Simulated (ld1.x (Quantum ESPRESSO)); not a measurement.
**Cutoff test, Se (Z = 34), RRKJ**

```
Element                 : selenium (Se)
Generator               : ld1.x (Quantum ESPRESSO) 7.5
Type                    : norm-conserving RRKJ (Kleinman–Bylander form)
Functional              : LDA (PZ)
Relativity              : fully relativistic
Frozen core             : [Ar]
Valence charge          : 16
Reference configuration : 3d10 4s2 4p4
Partial waves           : 4s (bound): rc 1.30 bohr; 3d (bound): rc 0.70 bohr; 4p (bound): rc 1.85 bohr
Local potential         : the p channel
Core correction         : none
```

Open shells are filled in proportion to 2j + 1 (rel_dist='average').

The pseudo-atom Hamiltonian at the reference potential is diagonalised in spherical Bessel functions j_l(qr) that vanish at 20 bohr, with q² up to the cutoff. All-electron valence levels (Ry): 4s -1.2848, 3d3/2 -3.9617, 3d5/2 -3.8958, 4p1/2 -0.5088, 4p3/2 -0.4803.

Problem. How do the lowest levels (Ry) of each channel move with the cutoff, and are there ghosts?

Solution.

```tsv
cutoff (Ry)	s #1	d3/2 #1	d5/2 #1	d5/2 #2	p1/2 #1	p3/2 #1	f #1	f #2	Σ f·Δε (mRy)
8	-1.0774	0.0674	0.0674	0.1436	-0.4792	-0.4792	0.1165	0.2477	40348.8
25	-1.2811	0.0673	0.0673	0.1426	-0.4891	-0.4891	0.1165	0.2477	39900.9
50	-1.2846	0.0671	0.0671	0.1413	-0.4895	-0.4895	0.1165	0.2477	39890.0
100	-1.2848	0.0533	0.0505	0.0922	-0.4895	-0.4895	0.1165	0.2477	39734.6
180	-1.2849	-3.0387	-3.0014	0.0685	-0.4895	-0.4895	0.1165	0.2477	9055.6
400	-1.2849	-3.9614	-3.8955	0.0683	-0.4895	-0.4895	0.1165	0.2477	0.0
```

Result: no extra level below or beside the all-electron valence levels (s, d3/2, d5/2, p1/2, p3/2, f tested); 10 mRy is reached at over 300 Ry and 1 mRy at over 300 Ry.

Its largest configuration-test error is -1293 meV.

Run time: the calculation behind this took 1.7 s on one thread (processor not recorded).
